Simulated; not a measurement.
Species: Br4+. Configuration: [Ar] 3d10 4s2 4p0.75 4d0.25 (fractional occupations, a model configuration).

Method: non-relativistic Kohn-Sham, PBE, spin-polarised, spherical densities, point nucleus; open shells are filled with parallel spins first; computed with a radial shooting solver on a logarithmic mesh with Libxc functionals.

Energy parts (hartree):
part                       energy
total                 -2569.36651
kinetic                2567.97122
electron-nucleus      -6081.64843
Hartree                1033.61456
exchange-correlation    -89.30386

Orbitals (lengths in bohr, moments of r in powers of bohr; r(90%) holds 90 % of the orbital's charge):
orbital  occ.  eigenvalue (hartree)      <r>  r(90%)
1s up       1             -483.0389  0.04369  0.0777
1s down     1             -483.0364  0.04369  0.0777
2s up       1             -63.82852   0.1937   0.299
2s down     1             -63.82645   0.1937   0.299
2p up       3             -57.74043   0.1671   0.272
2p down     3             -57.73749   0.1671   0.272
3s up       1             -10.44730   0.5619   0.836
3s down     1             -10.44308   0.5617   0.835
3p up       3              -8.31557   0.5678   0.866
3p down     3              -8.31073   0.5675   0.865
3d up       5              -4.51380   0.5835   0.958
3d down     5              -4.50741   0.5824   0.955
4s up       1              -2.47377    1.528    2.21
4s down     1              -2.42290    1.524    2.21
4p up    0.75              -1.95632    1.694    2.48
4p down     0              -1.90366    1.695    2.49
4d up    0.25              -1.19500    2.208    3.29
4d down     0              -1.14593    2.225    3.31

The highest occupied level is 4d up at -32.518 eV. The configuration is held as typed, so some empty levels lie below it. Spin moment in Bohr magnetons: 1.

Time and hardware: the run behind this needed 0.19 s (wall time) on one thread (processor not recorded).
